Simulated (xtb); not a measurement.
Someone meant to run GFN2-xTB (xtb) on CeF4, charge +1, doublet, geometry from GFN2-xTB (such geometries of metal compounds can be far from the true shape) (GFN-xTB holds the 4f electrons in the core, so unpaired electrons go into valence orbitals and the state isn't the physical one) (the multiplicity is a formal guess), atoms displaced at random by about 0.06 Å a coordinate.

The xtb input:
```
$ xtb mol.xyz --gfn 2 --chrg 1 --uhf 1 --ohess --alpb ethre --json

# file mol.xyz
5

Ce    -0.00164472    -0.05521895     0.03349747
F      1.39592068     0.95231857    -1.23285563
F      1.16452781    -1.26525197     1.34979612
F     -1.34269412    -1.05566905    -1.26855319
F     -0.97200235     1.43984988     1.11187792
```

The log (banner, timings and long lists left out):

```
   ID    Z sym.   atoms
    1   58 Ce     1
    2    9 F      2-5

           -------------------------------------------------
          |                Calculation Setup                |
           -------------------------------------------------

########################################################################
[ERROR] Program stopped due to fatal error
-2- Could not setup defaults
-1- solv_model_loadInternalParam: solvent: 'ethre' is not parametrized
########################################################################
```

Problem. Why isn't this the intended calculation, and what should change?

Solution. The solvent name is misspelt. The program stops before any SCF cycle: `-1- solv_model_loadInternalParam: solvent: 'ethre' is not parametrized`. Mend: a solvent from the ALPB list, or none as in the mended run.
```diff
-$ xtb mol.xyz --gfn 2 --chrg 1 --uhf 1 --ohess --alpb ethre --json
+$ xtb mol.xyz --gfn 2 --chrg 1 --uhf 1 --ohess --json
```
The mended run converges to -19.55218 Eh.
